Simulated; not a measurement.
## Relative stability

The two ends of one reaction step of C₃H₁₁NO₂Si, singlet (PBE0-D4/def2-TZVP).

A:

Si1  (0.582, -0.712, 0.316)
N2  (-0.342, 0.286, -0.719)
C3  (-1.740, 0.068, -1.001)
C4  (0.117, 1.604, -1.082)
C5  (0.620, -0.228, 2.110)
H6  (1.025, 0.780, 2.222)
O7  (2.162, -0.656, -0.141)
O8  (-0.095, -2.203, 0.128)
H9  (-2.386, 0.774, -0.457)
H10  (-1.944, 0.199, -2.072)
H11  (-2.029, -0.946, -0.728)
H12  (-0.015, 1.783, -2.158)
H13  (-0.433, 2.395, -0.550)
H14  (1.178, 1.719, -0.853)
H15  (1.249, -0.900, 2.700)
H16  (-0.386, -0.235, 2.535)
H17  (2.337, -0.877, -1.058)
H18  (0.101, -2.849, 0.807)
(Å)

B:

Si1  (0.754, -0.755, 0.458)
N2  (-0.252, 0.782, -0.206)
C3  (-1.697, 0.575, -0.022)
C4  (0.077, 1.200, -1.580)
C5  (0.431, -1.245, 2.062)
H6  (0.046, 1.515, 0.436)
O7  (2.185, 0.017, 0.129)
O8  (0.234, -1.691, -0.807)
H9  (-2.248, 1.491, -0.242)
H10  (-2.017, -0.218, -0.698)
H11  (-1.866, 0.257, 1.007)
H12  (-0.187, 0.387, -2.255)
H13  (-0.478, 2.101, -1.852)
H14  (1.148, 1.382, -1.646)
H15  (0.987, -0.854, 2.906)
H16  (-0.339, -1.968, 2.307)
H17  (2.920, -0.347, 0.624)
H18  (0.304, -2.629, -0.621)
(Å)

Computed with an electronic-structure code (basis: def2-TZVPP); correlated methods freeze the cores. B3LYP uses VWN-RPA correlation.

(1) Which structure is lower at CCSD(T), and by how much? (An estimate is asked for; the value comes from the calculation.)

T1 diagnostic: at most 0.011.

## Answers

(1) The calculation gives: A, by 2.041 eV (electronic energy, against the other). By their contacts, A is C₃H₁₁NO₂Si (CN(C)[Si](C)(O)O) and B is C₃H₁₁NO₂Si ([CH2][Si]([OH])([OH])[NH]([CH3])[CH3]).

All methods give the same order:

| method | E(B) − E(A) (eV) |
| --- | --- |
| SPW92 | 1.905 |
| PBE-D4 | 1.980 |
| BLYP-D4 | 1.999 |
| r2SCAN-D4 | 2.051 |
| B97M-V | 2.083 |
| PBE0-D4 | 2.068 |
| B3LYP-D4 | 2.078 |
| r2SCAN0-D4 | 2.105 |
| BHLYP-D4 | 2.174 |
| CAM-B3LYP-D4 | 2.116 |
| wB97X-V | 2.113 |
| wB97M-V | 2.043 |
| B2PLYP | 2.096 |
| PBE-QIDH | 2.110 |
| RPA on PBE | 2.029 |
| HF | 2.332 |
| MP2 | 2.042 |
| CCSD | 2.094 |
| CCSD(T) | 2.041 |

Labels in which every atom is bracketed show which atoms are joined, not bond orders.

For scale, one of the runs: CCSD(T)/def2-TZVPP, 382 basis functions, launched by `dft run in.yaml --threads 2 --pin off --events-out ev --progress --plain --max-ram 20480MiB --backend cuda --devices 0, --max-vram 18GiB`. The run took 15 s on 2 CPU threads of an AMD EPYC 7R13 and a share of one NVIDIA H100 (shared host), with 0.88 GiB of host memory at its peak.
